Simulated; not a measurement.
Results of a calculation; reference values are marked as such.
Mo3+, 39 electrons, occupied as [Ar] 3d10 4s2 4p5.5 4d3.5 (fractional occupations, a model configuration). Code: a radial shooting solver on a logarithmic mesh with Libxc functionals. Model: Dirac Kohn-Sham, PBE, spin-unpolarised, spherical densities, finite nucleus; open shells fill j = l - 1/2 first; Fermi nuclear charge, rms radius 4.4091 fm.

Normalised radial functions P(r) = r R(r) (large component), r in bohr:

| r | 4d5/2 |
|---|---|
| 0.002087 | 0.0000 |
| 0.002783 | 0.0000 |
| 0.003683 | 0.0000 |
| 0.004873 | 0.0001 |
| 0.006447 | 0.0001 |
| 0.00853 | 0.0003 |
| 0.01138 | 0.0007 |
| 0.01505 | 0.0015 |
| 0.01992 | 0.0033 |
| 0.02635 | 0.0069 |
| 0.03487 | 0.0143 |
| 0.04651 | 0.0291 |
| 0.06154 | 0.0555 |
| 0.08142 | 0.1001 |
| 0.1077 | 0.1681 |
| 0.1437 | 0.2604 |
| 0.1901 | 0.3531 |
| 0.2515 | 0.4072 |
| 0.3328 | 0.3660 |
| 0.4404 | 0.1860 |
| 0.5873 | -0.1335 |
| 0.7771 | -0.4913 |
| 1.028 | -0.7664 |
| 1.361 | -0.8464 |
| 1.8 | -0.7184 |
| 2.401 | -0.4647 |
| 3.177 | -0.2257 |
| 4.203 | -0.0742 |
| 5.561 | -0.0144 |
| 7.358 | -0.0014 |

4d5/2 (empty): eigenvalue -33.299 eV, 1 radial node at r = 0.526 bohr, <r> = 1.60 bohr, 90 % of the charge inside 2.47 bohr.

Cost: the run behind this took 0.16 s of wall time on one thread (processor not recorded).
